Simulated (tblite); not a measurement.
Parent: `[F:1][CH2:2][C:3]1=[CH:4][CH2:5][C@@H:6]1[F:7]` with F1–C2–C3–C4 -109°, C5H6F2.

The geometries are computed with GFN2-xTB (gas phase). One conformer each, not checked by frequencies here.

```tsv
coordinate of the parent	value
F1–C2	1.381 Å
C2–C3	1.485 Å
C3=C4	1.334 Å
C4–C5	1.505 Å
C5–C6	1.550 Å
C6–F7	1.372 Å
C3–C6	1.513 Å
F1–C2–C3	110.4°
C2–C3–C4	135.8°
C2–C3–C6	130.8°
C4–C3–C6	93.4°
C3–C4–C5	94.8°
C4–C5–C6	85.6°
C5–C6–F7	114.6°
C3–C6–C5	86.2°
C3–C6–F7	115.7°
```

**Question.** How does the shared frame change in `[CH2:1]=[CH:2][C@@H:3]([F:4])[C:5]1=[CH:6][CH2:7][C@H:8]1[F:9]` with C1–C2–C3–F4 141°, C2–C3–C5–C6 -99°, C7H8F2? Atoms pair as F1 = F4, C2 = C3, C3 = C5, C4 = C6, C5 = C7, C6 = C8, F7 = F9 (parent first).

**Answer.** 
```tsv
parent	relative	value in the relative	change
F1–C2	F4–C3	1.385 Å	+0.004
C2–C3	C3–C5	1.491 Å	+0.006
C3=C4	C5=C6	1.334 Å	0.000
C4–C5	C6–C7	1.506 Å	+0.001
C5–C6	C7–C8	1.550 Å	0.000
C6–F7	C8–F9	1.372 Å	0.000
C3–C6	C5–C8	1.510 Å	-0.003
F1–C2–C3	F4–C3–C5	109.4°	-1.0
C2–C3–C4	C3–C5–C6	136.2°	+0.4
C2–C3–C6	C3–C5–C8	130.3°	-0.5
C4–C3–C6	C6–C5–C8	93.5°	+0.1
C3–C4–C5	C5–C6–C7	94.7°	-0.1
C4–C5–C6	C6–C7–C8	85.5°	-0.1
C5–C6–F7	C7–C8–F9	115.1°	+0.5
C3–C6–C5	C5–C8–C7	86.3°	+0.1
C3–C6–F7	C5–C8–F9	116.3°	+0.6
```

Of the parent's bonds, C2–C3 changes most (+0.006 Å). Bonds of the relative outside the shared frame: C1=C2 1.318, C2–C3 1.504 Å. Point group C1 → C1.

**Question.** How does the shared frame change in `[CH2:1]=[CH:2][CH2:3][C@@H:4]([F:5])[C:6]1=[CH:7][CH2:8][C@H:9]1[F:10]` with C1–C2–C3–C4 122°, C2–C3–C4–F5 66°, C3–C4–C6–C7 -103°, C8H10F2? Atoms pair as F1 = F5, C2 = C4, C3 = C6, C4 = C7, C5 = C8, C6 = C9, F7 = F10 (parent first).

**Answer.** 
```tsv
parent	relative	value in the relative	change
F1–C2	F5–C4	1.383 Å	+0.002
C2–C3	C4–C6	1.486 Å	+0.001
C3=C4	C6=C7	1.334 Å	0.000
C4–C5	C7–C8	1.506 Å	+0.001
C5–C6	C8–C9	1.549 Å	-0.001
C6–F7	C9–F10	1.373 Å	+0.001
C3–C6	C6–C9	1.510 Å	-0.003
F1–C2–C3	F5–C4–C6	109.5°	-0.9
C2–C3–C4	C4–C6–C7	136.6°	+0.8
C2–C3–C6	C4–C6–C9	130.1°	-0.7
C4–C3–C6	C7–C6–C9	93.3°	-0.1
C3–C4–C5	C6–C7–C8	94.8°	0.0
C4–C5–C6	C7–C8–C9	85.4°	-0.2
C5–C6–F7	C8–C9–F10	115.3°	+0.7
C3–C6–C5	C6–C9–C8	86.3°	+0.1
C3–C6–F7	C6–C9–F10	116.2°	+0.5
```

No shared bond changes by more than 0.004 Å. Bonds of the relative outside the shared frame: C1=C2 1.319, C2–C3 1.496, C3–C4 1.537 Å. Point group C1 → C1.

**Question.** How does the shared frame change in `[F:1][C@@H:2]1[CH2:3][CH:4]=[C:5]1[C@H:6]([F:7])[CH:8]1[CH2:9][CH2:10]1` with C4–C5–C6–F7 39°, C5–C6–C8–C9 -76°, C8H10F2? Atoms pair as F1 = F7, C2 = C6, C3 = C5, C4 = C4, C5 = C3, C6 = C2, F7 = F1 (parent first).

**Answer.** 
```csv
parent,relative,value in the relative,change
F1–C2,F7–C6,1.390 Å,+0.009
C2–C3,C6–C5,1.490 Å,+0.005
C3=C4,C5=C4,1.335 Å,+0.001
C4–C5,C4–C3,1.505 Å,0.000
C5–C6,C3–C2,1.549 Å,-0.001
C6–F7,C2–F1,1.373 Å,+0.001
C3–C6,C5–C2,1.511 Å,-0.002
F1–C2–C3,F7–C6–C5,109.4°,-1.0
C2–C3–C4,C6–C5–C4,136.2°,+0.4
C2–C3–C6,C6–C5–C2,130.5°,-0.3
C4–C3–C6,C4–C5–C2,93.3°,-0.1
C3–C4–C5,C5–C4–C3,94.8°,0.0
C4–C5–C6,C4–C3–C2,85.4°,-0.2
C5–C6–F7,C3–C2–F1,115.4°,+0.8
C3–C6–C5,C5–C2–C3,86.4°,+0.2
C3–C6–F7,C5–C2–F1,116.5°,+0.8
```

Of the parent's bonds, F1–C2 changes most (+0.009 Å). Bonds of the relative outside the shared frame: C6–C8 1.514, C8–C9 1.498, C9–C10 1.496, C8–C10 1.500 Å. Point group C1 → C1.

**Question.** How does the shared frame change in `[CH3:1][C:2]#[C:3][C@@H:4]([F:5])[C:6]1=[CH:7][CH2:8][C@@H:9]1[F:10]` with C3–C4–C6–C7 -118°, C8H8F2? Atoms pair as F1 = F5, C2 = C4, C3 = C6, C4 = C7, C5 = C8, C6 = C9, F7 = F10 (parent first).

**Answer.** 
```csv
parent,relative,value in the relative,change
F1–C2,F5–C4,1.387 Å,+0.006
C2–C3,C4–C6,1.492 Å,+0.007
C3=C4,C6=C7,1.333 Å,-0.001
C4–C5,C7–C8,1.506 Å,+0.001
C5–C6,C8–C9,1.550 Å,0.000
C6–F7,C9–F10,1.373 Å,+0.001
C3–C6,C6–C9,1.509 Å,-0.004
F1–C2–C3,F5–C4–C6,109.8°,-0.6
C2–C3–C4,C4–C6–C7,136.4°,+0.6
C2–C3–C6,C4–C6–C9,130.0°,-0.8
C4–C3–C6,C7–C6–C9,93.6°,+0.2
C3–C4–C5,C6–C7–C8,94.6°,-0.2
C4–C5–C6,C7–C8–C9,85.5°,-0.1
C5–C6–F7,C8–C9–F10,115.1°,+0.5
C3–C6–C5,C6–C9–C8,86.2°,0.0
C3–C6–F7,C6–C9–F10,115.9°,+0.2
```

Of the parent's bonds, F1–C2 and C2–C3 change most and about equally (+0.006 to +0.007 Å). Bonds of the relative outside the shared frame: C1–C2 1.444, C2≡C3 1.199, C3–C4 1.456 Å. Point group C1 → C1.

Time and hardware: 5 timed runs behind this (GFN2-xTB geometry optimisation; inputs of 13 to 20 atoms) took 0.17 to 1.9 s of wall time each (median 1.1 s), on one thread of Arm Neoverse N1. The hosts were shared with other jobs.
